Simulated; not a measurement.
Input:
A basis named .json is the Basis Set Exchange file of that set.

Input:
```yaml
crystal:
  periodic: [false, false, false]
  atoms:
    - {symbol: Hg, position_ang: [-0.45273570, 0.36504735, -0.34978052]}
    - {symbol: Cl, position_ang: [2.01499099, -0.60960969, -0.14605582]}
    - {symbol: Cl, position_ang: [0.11552998, -1.10826018, 1.79208180]}
basis:
  gaussian:
    orbitals: def2-TZVPP
    fitting: {mean_field: def2-universal-jkfit, correlation: def2-TZVPP-RIFIT.json}
magnetization: {spin_polarized: true, initial_magnetization: 2}
correlation: {method: mp2, electrons: outside_noble_gas}
```

Problem. Which total energy does the run end on?

Solution. -1072.30132 Eh (RI-MP2/def2-TZVPP). The basis has 143 functions.

The run is a triplet (unrestricted reference, ⟨S²⟩ = 2.04) at a strongly bent C2v geometry; the ground state of HgCl₂ is a linear closed-shell singlet. The spin state was set by rule; other spins were not relaxed.
